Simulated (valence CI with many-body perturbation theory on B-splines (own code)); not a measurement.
## Ds XL: key properties

Calculated by valence CI with perturbative core correlation (CI+MBPT): three valence electrons over a frozen Dirac-Fock core [Xe] 4f14, a basis of 9 s, 9 p, 10 d, 8 f, 5 g, 3 h, 1 i functions for each j, with the one-electron correlation potential Σ1, the two-electron term Σ2, the three-electron term Σ3, Breit, model QED; selected CI, second order for the rest (own B-spline code, finite nucleus).

The last digits are not significant, and no measured levels were compared; by estimate large intervals hold to a few tenths of a per cent, small ones and those within an open d or f shell to about a per cent. Only levels of the ground parity were solved; by the run's estimate the other parity begins above the list, which can be wrong where configurations are misplaced.

Levels are named by their leading jj configuration (3d3/2^4 stands for four electrons in 3d with j = 3/2), which in mixed levels can hold well under half, so a name can repeat and another be missing.

Rates and lifetimes use the calculated energies. Strong lines usually hold to 10 to 20 %, long lifetimes can be off by a factor of two.

(1) What is the ground level?

(2) Name the longest-lived excited levels whose lifetime is computed, and their main decay.

(3) What is the ionisation energy?

(4) How well does LS coupling describe the low levels?

Answers

(1) (5d3/2^3) J=3/2, composition 42 % 5d³ ²D + 40 % 5d³ ⁴F + 12 % 5d³ ²P, g = 0.753.

(2) (5d3/2^2 5d5/2) J=9/2 at 297890 cm⁻¹ lives 9250 s, mostly by E2 to (5d3/2^2 5d5/2) J=5/2.

(3) 1413.5 eV; NIST lists 1412 ± 4 eV (theoretical).

(4) Among the lowest 19 levels the leading LS term, summed over configurations, holds 57 % on average. For single configurations the figures are 57 % in LS and 99 % in jj coupling. Terms mix most in the J = 3/2 level at 283820 cm⁻¹, where the leading one holds 38 %.

The calculation behind this took 79 s of wall time on one thread of Arm Neoverse V1. The host was shared with other jobs.
